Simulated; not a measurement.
CH₆SeSiSn, SMILES `[CH2]1[Se][SiH2][SnH2]1`. Charge 0, multiplicity 1. Sn takes the def2 core potential. The structure was optimised at the PBE0-D4/def2-TZVP level.

```xyz
10

C     0.068    1.263    0.886
Se   -1.531    1.263   -0.275
Si   -0.975   -0.754   -1.226
Sn    1.026   -0.615    0.356
H     0.674    2.137    0.651
H    -0.251    1.307    1.925
H    -1.993   -1.817   -1.003
H    -0.733   -0.675   -2.692
H     1.123   -1.704    1.670
H     2.593   -0.406   -0.293
```

(1) What is the dipole moment at ωB97M-V/def2-TZVPP? (An estimate is asked.)

(2) And with PBE, r2SCAN, B3LYP? (Best estimate.)

(3) Give the Mulliken charges with ωB97M-V, r2SCAN, B3LYP in def2-TZVPP. (An estimate is asked.)

Answers

(1) The calculation gave: 1.49 D, with components (1.24, -0.73, 0.41) D in this frame, pointing from negative to positive charge.

(2) The calculation gave: PBE 1.32 D, r2SCAN 1.44 D, B3LYP 1.39 D.

(3) The calculation gave: 
```
atom  ωB97M-V  r2SCAN  B3LYP
  C1    -0.53   -0.40  -0.50
 Se2    -0.09   -0.12  -0.10
 Si3     0.04    0.09   0.07
 Sn4     0.41    0.55   0.59
  H5     0.17    0.12   0.15
  H6     0.17    0.12   0.15
  H7    -0.01   -0.07  -0.05
  H8    -0.01   -0.07  -0.05
  H9    -0.08   -0.12  -0.12
 H10    -0.08   -0.12  -0.12
```

B3LYP here is the variant with VWN-RPA as its local correlation; programs differ in this.

Computed with an electronic-structure code.

Wall times of runs on this molecule (10 atoms): PBE0-D4/def2-TZVPP single point, 5.5 s; B97M-V/def2-TZVPP single point, 12 s; wB97M-V/def2-TZVPP single point, 18 s; PBE0-D4/def2-TZVP relaxation, 53 s; PBE0-D4/def2-TZVP vibrational analysis, 4.5 min. They ran on 4 threads of Intel Xeon Platinum 8259CL. The hosts were shared, so the times are rough. The program was a development build.
